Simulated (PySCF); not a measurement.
C3H4ClOSi: g tensor and hyperfine couplings

C3H4ClOSi (doublet state).
Atom-mapped SMILES: `[H]/[C:1]=[C:2](/[Cl:3])[C:4](=[O:5])[SiH3:6]` (hydrogens: H7 on C1; H8, H9, H10 on Si6)

Structure used (GFN2-xTB), in Å, numbered top down from 1:
```xyz
10
C3H4ClOSi angstrom
C      2.4203    0.6479    0.1476
C      1.1336    0.6292    0.2739
Cl     0.1920    2.0498    0.6515
C      0.2503   -0.5825    0.1215
O      0.6688   -1.6745   -0.1354
Si    -1.6495   -0.2599    0.3722
H      3.1486   -0.0979   -0.0746
H     -2.0773    0.6771   -0.6597
H     -2.2363   -1.5827    0.1660
H     -1.8416    0.1980    1.7431
```

The hyperfine couplings belong to this conformer and change with its torsions.

Method used: UKS B3LYP, pcH-1 on C Cl H O Si, non-relativistic, mean-field spin-orbit, GIAO in PySCF. The structure is a single GFN2-xTB conformer in the gas phase; no vibrational or solvent corrections. Couplings are sensitive to structure, and on GFN2-xTB geometries they can be far from those on DFT ones. The SCF solution wasn't tested for stability.

* g1, g2, g3: 1.99905, 2.00206, 2.00367
* g_iso: 2.00159
* Form of g: rhombic: the two nearest values differ by 35 % of g3 − g1
* ⟨S²⟩: 0.7632 (exact 0.7500)
* α and β electrons: 31, 30
* Total energy: -941.53065 Eh
* Basis functions: 210

Hyperfine couplings atom by atom, in MHz; T1 to T3 are the principal values of the dipolar part; ρ(0) is the spin density at the nucleus:

```tsv
atom	isotope	a_iso	of which spin–orbit	T1	T2	T3	Mulliken spin population	ρ(0) (bohr⁻³)
C1	13C	328.0	-0.1	-82.0	-56.2	138.2	1.02	0.2918
C2	13C	-42.0	-0.1	-21.8	-3.6	25.4	-0.14	-0.0373
Cl3	35Cl	17.4	0.5	-16.6	-10.5	27.1	0.05	0.0386
C4	13C	28.8	0.0	-8.3	-5.4	13.7	0.05	0.0256
O5	17O	-0.7	0.0	-6.2	-2.7	8.9	-0.02	0.0013
Si6	29Si	-27.9	0.0	-8.1	3.9	4.2	0.03	0.0315
H7	1H	26.6	0.0	-31.6	-8.9	40.5	0.00	0.0059
H8	1H	-0.6	0.0	-1.1	-0.6	1.6	0.00	-0.0001
H9	1H	9.0	0.0	-1.0	-0.4	1.4	0.01	0.0020
H10	1H	-0.6	0.0	-1.1	-0.6	1.6	0.00	-0.0001
```

The Mulliken spin populations are largest on C1 (+1.02) and C2 (-0.14). C1 is the only atom above +0.15. The positive populations add up to 1.16 and the negative ones to -0.16, together 2S = 1.

Axes: g1 points within 14° of the C1–C2 bond.

Under fast tumbling the dipolar parts average out, and these isotropic splittings remain: 1 × 1H (H7, I = 1/2, 2 lines) with 0.95 mT, 1 × 35Cl (Cl3, I = 3/2, 4 lines) with 0.62 mT and 3 × 1H (H8/H9/H10, I = 1/2, 4 lines) with 0.09 mT.

Nuclei that the bonding pattern makes equivalent are averaged, as if the motion that swaps them (rotation, inversion, ring flip) were fast. The three 1H nuclei of mean +2.6 MHz run from -0.6 to 9.0 MHz in the frozen geometry.

Main isotope only: 35Cl (natural samples also hold 24 % 37Cl, magnetic too, which adds its own pattern).

The 29Si coupling of Si6 (-27.9 MHz) shows only in satellite lines or after enrichment, since that isotope makes up about 4.7 % of natural silicon.

The 13C coupling of C1 (328.0 MHz) shows only in satellite lines or after enrichment, since that isotope makes up about 1.07 % of natural carbon.

Examples of negative spin density at the nucleus (bohr⁻³): C2 (-0.0373).

Timing: the PySCF run behind this (10 atoms in its input) took 69 s of wall time on one thread of Arm Neoverse N1, with a peak memory of 0.71 GiB. The host was shared, so the time is rough.
